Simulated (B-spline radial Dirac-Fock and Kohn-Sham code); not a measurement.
## Radiative decay of the M3 hole in Bh²⁺

System: bohrium as Bh²⁺, configuration [Rn] 5f14 6d4 7s1 (predicted ground configuration).

Input of the calculation (task.json; shells as n, l, electrons):

```json
{"items": [{
  "Z": 107,
  "q": 2,
  "cfg": [[1, 0, 2], [2, 0, 2], [2, 1, 6], [3, 0, 2], [3, 1, 6], [3, 2, 10], [4, 0, 2], [4, 1, 6], [4, 2, 10], [4, 3, 14], [5, 0, 2], [5, 1, 6], [5, 2, 10], [5, 3, 14], [6, 0, 2], [6, 1, 6], [6, 2, 4], [7, 0, 1]],
  "A": 270,
  "rrms": 5.9733,
  "do": ["binding", "quiet", "decay"],
  "holes": ["K", "L1", "L2", "L3", "M1", "M2", "M3", "M4", "M5", "N1", "N2", "N3", "N4", "N5", "N6", "N7"]
}]}
```

Run with: `python xray_run.py task.json out`

The computed values come from a radial B-spline solver: independent-particle rates on relativistic LDA orbitals of the hole state (multipoles up to L = 3, Coulomb Auger matrix elements, transition energies from Dirac-Fock).

```
 line  multipole  energy (eV)  width (meV)  share (%)
M3-M4         E1        735.1        0.220     0.0633
M3-M5         E1       1091.9         7.11       2.04
M3-N1         E1       3991.0         57.8       16.6
M3-N2         E2       4221.0        0.229     0.0657
M3-N3         E2       4783.0        0.203     0.0583
M3-N4         E1       5138.7         24.8       7.12
M3-N5         E1       5233.9          177       50.9
M3-N6         E2       5702.9        0.620      0.178
M3-N7         E2       5729.6         3.70       1.06
M3-O1         E1       5896.8         15.9       4.56
M3-O2         E2       5997.2       0.0567     0.0163
M3-O3         E2       6149.0       0.0643     0.0185
M3-O4         E1       6296.6         6.39       1.84
M3-O5         E1       6319.0         47.2       13.6
M3-P1         E1            –         3.52       1.01
M3-O6         E2       6490.9       0.0690     0.0198
M3-O7         E2       6494.9        0.422      0.121
M3-P4         E1       6528.4        0.281     0.0807
M3-Q1         E1       6529.7        0.290     0.0834
M3-P5         E1       6530.0         2.00      0.576
```

The listed lines hold 100.0 % of the radiative rate. A dash stands for an energy that rests on an unreliable hole state. The radiative width is 0.348 eV in the length form and 0.347 eV in the velocity form; the two differ because the transition energies are not eigenvalue differences of the potential that gave the orbitals.
